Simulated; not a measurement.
Results of a calculation; reference values are marked as such.
Excited configurations of Ac3+: one electron is placed in a higher orbital outside [Hg] 6p5. The ground configuration is [Rn]. Level of theory: scalar-relativistic Kohn-Sham, SCAN, spin-polarised, spherical densities, finite nucleus; open shells are filled with parallel spins first (spin-orbit coupling, left out, can overturn this in heavy ions); meta-GGA in the generalised Kohn-Sham scheme; Fermi nuclear charge, rms radius 5.6697 fm (a radial shooting solver on a logarithmic mesh with Libxc functionals). Excitation = E - E(ground); binding = E(ion) - E, where the ion is the core of charge +4; n* = 4/sqrt(2 binding) in atomic units, and the quantum defect is n - n*.

outer orbital  excitation (eV)  binding (eV)     n*  <r> (bohr)
5f                      20.816        26.198  2.883       1.723
6d                      20.867        26.147  2.885       2.643
6f                      34.455        12.559  4.163       5.049
7p                      27.515        19.499  3.341       4.141
7d                      33.383        13.631  3.996       5.487
7f                      38.804         8.210  5.149       8.568

The Delta-SCF ionisation energy is 47.014 eV (NIST Atomic Spectra Database: 45 eV, semi-empirical). Self-interaction in the functional shifts the binding energies and quantum defects, so they are the method's values and not measured ones. Open shells are spherical and high-spin; term and fine-structure splittings are not resolved. Spin-orbit splitting is averaged out at the scalar-relativistic level.

Run times: 8 timed runs behind this took 0.38 to 0.52 s of wall time each (median 0.5 s), on one thread (processor not recorded).
